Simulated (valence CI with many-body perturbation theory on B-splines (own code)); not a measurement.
## Energy levels of No XCVIII

Calculated by relativistic CI+MBPT: three valence electrons over a frozen Dirac-Fock core [He], radial functions for each j: 11 s, 11 p, 10 d, 8 f, 5 g, 2 h, with the one-electron correlation potential Σ1 (screened to all orders), the two-electron term Σ2, the three-electron term Σ3, Breit, model QED; selected single and double excitations, second order for the rest, scaled by the run's own slope (own B-spline code, finite nucleus).

No measured spectrum was set against this ion. As an estimate, large intervals hold to a few tenths of a per cent, small ones and those within an open d or f shell to about a per cent.

Levels 46 to 90 of 195, with energies above the lowest level, (2s^2 2p1/2) J=1/2. "Leading %" is the weight of the configuration and term that name the level; weights of strongly mixed levels are sums over their largest components and can fall short. In the jj column 3d3/2^4 stands for four electrons in 3d with j = 3/2.

```
No.  Configuration  Term    J  E (eV)  Leading %      g   Second component                 Leading jj
 46       2s.2p.3s   2P°  1/2   31081         89  0.811  11 % 2s.2p.3s 4P°        2s 2p3/2 3s (100 %)
 47       2s.2p.3p    2D  5/2   31085         44  1.261   38 % 2s.2p.3p 4D     2s 2p3/2 3p1/2 (100 %)
 48       2s.2p.3p    4P  3/2   31090         45  1.580   27 % 2s.2p.3p 4S     2s 2p3/2 3p1/2 (100 %)
 49       2s.2p.3s   2P°  3/2   31098         82  1.346  17 % 2s.2p.3s 4P°        2s 2p3/2 3s (100 %)
 50       2s.2p.3p    2P  1/2   31228         45  1.254   22 % 2s.2p.3p 2S      2s 2p3/2 3p1/2 (99 %)
 51       2s.2p.3p    2D  3/2   31229         60  0.939   19 % 2s.2p.3p 2P      2s 2p3/2 3p1/2 (99 %)
 52         2p2.3s    4P  3/2   31417         88  1.618      9 % 2p2.3s 2P     2p1/2 2p3/2 3s (100 %)
 53         2p2.3s    2D  5/2   31430         66  1.261     34 % 2p2.3s 4P     2p1/2 2p3/2 3s (100 %)
 54         2p2.3s    2P  1/2   31433         66  1.263     33 % 2p2.3s 4P      2p1/2 2p3/2 3s (99 %)
 55         2p2.3s    2D  3/2   31444         64  0.904     35 % 2p2.3s 2P      2p1/2 2p3/2 3s (99 %)
 56         2p2.3p   4P°  1/2   31518         50  1.707    28 % 2p2.3p 4D°  2p1/2 2p3/2 3p1/2 (100 %)
 57         2p2.3p   4D°  3/2   31522         53  1.084    24 % 2p2.3p 2D°  2p1/2 2p3/2 3p1/2 (100 %)
 58         2p2.3p   2F°  5/2   31529         51  0.995    30 % 2p2.3p 2D°  2p1/2 2p3/2 3p1/2 (100 %)
 59         2p2.3p   2P°  3/2   31628         44  1.261    23 % 2p2.3p 2D°   2p1/2 2p3/2 3p1/2 (99 %)
 60         2s2.4s    2S  1/2   31719         98  1.977                                2s^2 4s (98 %)
 61         2s2.4p   2P°  1/2   31776         98  0.642                             2s^2 4p1/2 (98 %)
 62       2s.2p.4s   4P°  1/2   32030         79  2.222  20 % 2s.2p.4s 2P°        2s 2p1/2 4s (100 %)
 63       2s.2p.4s   4P°  3/2   32068         56  1.479  43 % 2s.2p.4s 2P°        2s 2p1/2 4s (100 %)
 64       2s.2p.4p    4D  1/2   32079         68  0.342   21 % 2s.2p.4p 2P     2s 2p1/2 4p1/2 (100 %)
 65       2s.2p.4s   2P°  1/2   32082         90  0.736  10 % 2s.2p.4s 4P°        2s 2p1/2 4s (100 %)
 66       2s.2p.4p    4D  3/2   32117         38  1.034   36 % 2s.2p.4p 2D     2s 2p1/2 4p1/2 (100 %)
 67       2s.2p.4p    4P  1/2   32139         41  1.727   31 % 2s.2p.4p 2S     2s 2p1/2 4p1/2 (100 %)
 68         2p2.4s    4P  1/2   32569         44  1.977     32 % 2p2.4s 2S          2p1/2^2 4s (98 %)
 69         2p2.4p   2P°  1/2   32614         48  0.641    37 % 2p2.4p 4D°       2p1/2^2 4p1/2 (98 %)
 70         2s2.4p   2P°  3/2   32619         98  1.316                             2s^2 4p3/2 (98 %)
 71         2s2.4d    2D  3/2   32651         99  0.782                             2s^2 4d3/2 (99 %)
 72         2s2.4d    2D  5/2   32849         98  1.184                             2s^2 4d5/2 (98 %)
 73         2s2.4f   2F°  5/2   32862         98  0.840                             2s^2 4f5/2 (98 %)
 74       2s.2p.4p    4P  3/2   32929         30  1.362   27 % 2s.2p.4p 4D     2s 2p1/2 4p3/2 (100 %)
 75         2s2.4f   2F°  7/2   32954         98  1.127                             2s^2 4f7/2 (98 %)
 76       2s.2p.4d   4F°  3/2   32956         57  0.688  16 % 2s.2p.4d 2D°     2s 2p1/2 4d3/2 (100 %)
 77       2s.2p.4p    2D  5/2   32970         43  1.282   40 % 2s.2p.4p 4D     2s 2p1/2 4p3/2 (100 %)
 78       2s.2p.4p    2D  3/2   32971         39  1.247   27 % 2s.2p.4p 2P     2s 2p1/2 4p3/2 (100 %)
 79       2s.2p.4p    2P  1/2   32972         45  1.373   21 % 2s.2p.4p 2S     2s 2p1/2 4p3/2 (100 %)
 80       2s.2p.4d   2F°  5/2   32995         39  0.964  35 % 2s.2p.4d 4F°     2s 2p1/2 4d3/2 (100 %)
 81       2s.2p.4d   2D°  3/2   33002         28  0.999  22 % 2s.2p.4d 2P°     2s 2p1/2 4d3/2 (100 %)
 82       2s.2p.4d   4D°  1/2   33005         51  0.482  43 % 2s.2p.4d 2P°     2s 2p1/2 4d3/2 (100 %)
 83       2s.2p.3p    4D  7/2   33090        100  1.369                        2s 2p3/2 3p3/2 (100 %)
 84       2s.2p.3p    2P  3/2   33109         55  1.437   32 % 2s.2p.3p 4S     2s 2p3/2 3p3/2 (100 %)
 85       2s.2p.3p    4P  5/2   33138         53  1.358   42 % 2s.2p.3p 2D     2s 2p3/2 3p3/2 (100 %)
 86       2s.2p.3p    2S  1/2   33147         47  1.285   39 % 2s.2p.3p 2P     2s 2p3/2 3p3/2 (100 %)
 87       2s.2p.4d   4D°  5/2   33155         27  1.223  24 % 2s.2p.4d 4P°      2s 2p1/2 4d5/2 (98 %)
 88       2s.2p.4f    4G  5/2   33167         42  0.846   19 % 2s.2p.4f 4F     2s 2p1/2 4f5/2 (100 %)
 89       2s.2p.4d   4F°  7/2   33185         23  1.181  22 % 2s.2p.4d 2F°      2s 2p1/2 4d5/2 (69 %)
 90       2s.2p.3d   4D°  5/2   33196         38  1.195  20 % 2s.2p.3d 2D°      2s 2p3/2 3d3/2 (89 %)
```

The run behind this took 98 s (wall time) on one thread of Arm Neoverse V1. The host was shared, so the time is rough.
